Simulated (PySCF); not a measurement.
Ranking problems on computed properties.

Species are written as SMILES; each is one conformer at its optimised geometry, gas phase, non-relativistic unless stated; the electronic structure was computed with PySCF and density fitting.

Dipoles, sizes and rotational constants follow the conformer. The torsions of the flexible species, by atom-mapped SMILES:
- `[CH3:1][C:2](=[S:3])[C:4]1=[C:5]([CH2:6][SiH3:7])[CH2:8][SiH2:9]1`: C1–C2–C4–C5 0°, C4–C5–C6–Si7 91°
- `[CH3:1][P@@H+:2]([CH2:3][C:4]([F:5])([F:6])[F:7])[C:8]([F:9])=[C:10]([F:11])[F:12]`: C1–P2–C3–C4 -56°, P2–C3–C4–F5 81°, C1–P2–C8–F9 -75°
- `[CH2:1]=[C:2]([Cl:3])[O:4][C@H:5]([CH3:6])[S:7][CH2:8][CH3:9]`: C1–C2–O4–C5 -142°, C2–O4–C5–C6 -155°, O4–C5–S7–C8 -81°, C5–S7–C8–C9 -74°
- `[F:1][SiH2:2][CH2:3][Cl:4]`: F1–Si2–C3–Cl4 180°
- `[CH3:1][N+:2]([CH3:3])([CH3:4])[CH2:5][O:6][C:7]([F:8])([F:9])[F:10]`: C1–N2–C5–O6 -60°, N2–C5–O6–C7 180°, C5–O6–C7–F8 60°
- `[CH3:1][CH2:2][CH2:3][NH:4][CH2:5][SiH2:6][C:7]#[N:8]`: C1–C2–C3–N4 175°, C2–C3–N4–C5 68°, C3–N4–C5–Si6 171°, N4–C5–Si6–C7 64°
- `[O:1]=[C:2]1[O:3][CH2:4][C@H:5]([CH:6]([F:7])[F:8])[O:9]1`: C4–C5–C6–F7 78°
- `[CH3:1][N:2]([SiH3:3])/[N:4]=[CH:5]\[CH:6]1[CH2:7][CH2:8]1`: C1–N2–N4–C5 164°, N4–C5–C6–C7 128°
- `[CH2:1]=[CH:2]/[CH:3]=[N:4]/[NH:5][SiH:6]([CH3:7])[CH3:8]`: C1–C2–C3–N4 180°, C3–N4–N5–Si6 2°, N4–N5–Si6–C7 61°

The conformers of `C=CN1CCCN1[SiH3]` and `CCC1=NN([SiH3])CC1` aren't listed.

Problem. Rank by HOMO energy, lowest first (PBE0/pcSseg-1 at GFN2-xTB geometries).
A. `CC(=S)C1=C(C[SiH3])C[SiH2]1`
B. `CCC1=NN([SiH3])CC1`
C. `C[P@@H+](CC(F)(F)F)C(F)=C(F)F`
D. `C1CCN(N1[SiH3])C=C`
E. `C=C(Cl)O[C@H](C)SCC`

Solution. C (-12.69 eV), E (-6.57 eV), A (-6.12 eV), B (-5.69 eV), D (-5.53 eV).

Problem. Rank by HOMO–LUMO gap, lowest first (PBE0/pcSseg-1 at GFN2-xTB geometries).
A. `C=C(Cl)O[C@H](C)SCC`
B. `C=CN1CCCN1[SiH3]`
C. `F[SiH2]CCl`
D. `C[N+](C)(C)COC(F)(F)F`

Solution. B (6.06 eV), A (6.67 eV), C (8.25 eV), D (10.52 eV).

Problem. Give the two extremes of that set in kcal/mol.

Solution. `C=CN1CCCN1[SiH3]`: 140 kcal/mol; `C[N+](C)(C)COC(F)(F)F`: 243 kcal/mol.

Problem. Rank by dipole moment, highest first (PBE0/pcSseg-1 at GFN2-xTB geometries).
A. `C=C(Cl)O[C@H](C)SCC`
B. `N(C)([SiH3])/N=C\C1CC1`
C. `C=C/C=N/N[SiH](C)C`
D. `O=C1OC[C@H](C(F)F)O1`
E. `[SiH2](C#N)CNCCC`

Solution. D (4.29 D), E (3.80 D), C (2.21 D), B (1.31 D), A (0.97 D).

Problem. By how much do the two ends of that ranking differ?

Solution. By 3.32 D, between `O=C1OC[C@H](C(F)F)O1` and `C=C(Cl)O[C@H](C)SCC`.

Problem. Rank by smallest rotational constant, highest first (GFN2-xTB).
A. `F[SiH2]CCl`
B. `CCCNC[SiH2]C#N`
C. `CN([SiH3])/N=C\C1CC1`
D. `C[N+](C)(C)COC(F)(F)F`
E. `FC(C[P@@H+](C(=C(F)F)F)C)(F)F`
F. `O=C1OC[C@H](C(F)F)O1`
G. `S=C(C)C1[SiH2]CC=1C[SiH3]`

Solution. A (1.681 GHz), F (1.024 GHz), C (0.809 GHz), D (0.705 GHz), B (0.586 GHz), G (0.502 GHz), E (0.367 GHz).

Timing: 11 timed runs behind this (PBE0/pcSseg-1 NMR shielding; inputs of 8 to 21 atoms) needed 9.9 s to 3.1 min of wall time each (median 1.7 min), on one thread of various Arm Neoverse and Intel Xeon processors (where recorded). Some hosts were shared with other jobs, which can slow a run.
